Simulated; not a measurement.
Charge is removed step by step from the 6p (averaged over the sub-levels emptied) level of the uranium ion U+, starting from [Rn] 5f3 7s2. Calculated with a radial shooting solver on a logarithmic mesh with Libxc functionals: Dirac Kohn-Sham, PBEsol, spin-unpolarised, spherical densities, finite nucleus; open shells are shared between the two j in proportion to 2j + 1; Fermi nuclear charge, rms radius 5.8571 fm.

removed (e)	E - E(0) (eV)	eigenvalue (eV)	E minus straight line (eV)
0	0.000	-31.328	0.000
0.125	3.994	-32.577	-0.563
0.25	8.145	-33.843	-0.969
0.375	12.455	-35.124	-1.216
0.5	16.927	-36.420	-1.302
0.625	21.561	-37.730	-1.225
0.75	26.360	-39.054	-0.984
0.875	31.325	-40.390	-0.576
1	36.458	-41.738	0.000

Removing the whole electron costs 36.458 eV by Delta-SCF, against 31.328 eV from minus the eigenvalue at the starting occupation. Slater's transition state (half an electron removed) gives 36.420 eV. Integrating minus the eigenvalue over the occupation (Janak's theorem) gives 36.458 eV. The mean slope of the eigenvalue, de/dn, is 10.4 eV per electron.

Time and hardware: 9 timed runs behind this took 0.19 to 0.2 s of wall time each (median 0.19 s), on one thread (processor not recorded).
